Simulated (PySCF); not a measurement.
Computed Raman spectrum (relative Raman activity) of a molecule C3H4N2. Geometry: r2SCAN-D4/def2-SVP. Other conformers were not sampled. Level of theory: r2SCAN-D4/def2-SVP (PySCF). Frequencies are harmonic and unscaled.

ν (cm⁻¹): 1073 (w), 1138 (w), 1194 (w), 1273 (vw), 1386 (m), 1442 (w), 1513 (w), 3241 (m), 3244 (vs), 3277 (vs), 3642 (vs) (against the strongest line: vs over 80 %, s over 45 %, m over 15 %, w over 4 %, vw less)

### Question
Which structure fits?
A) C/C=N/C#N
B) C/N=C\C#N
C) C1=NCN=C1
D) c1c[nH]cn1

### Answer
D, c1c[nH]cn1
